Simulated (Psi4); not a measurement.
BaCl (SMILES [Cl][Ba]), doublet, geometry from GFN2-xTB (such geometries of metal compounds can be far from the true shape) (the spin is typed, not shown lowest) (core potentials on Ba).

Psi4 was given this input:
```
memory 2 GB

molecule mol {
0 2
  Ba   -0.000000   -0.000000   -0.585540
  Cl    0.000000    0.000000    1.928839
}

set basis def2-svp
set reference uks

energy('m06-2x')
print_variables()
```

Problem. What is the computed <S^2> (M06-2X/def2-SVP (Psi4 1.11))?

Solution. 0.751

Problem. What is the computed nuclear repulsion energy (M06-2X/def2-SVP)?

Solution. 35.7783 Eh

Problem. What number of basis functions does M06-2X/def2-SVP give?

Solution. 48

The <S^2> belongs to the state on which the SCF converged, which isn't shown to be the lowest. The nuclear repulsion energy and the number of basis functions don't depend on the electronic state.
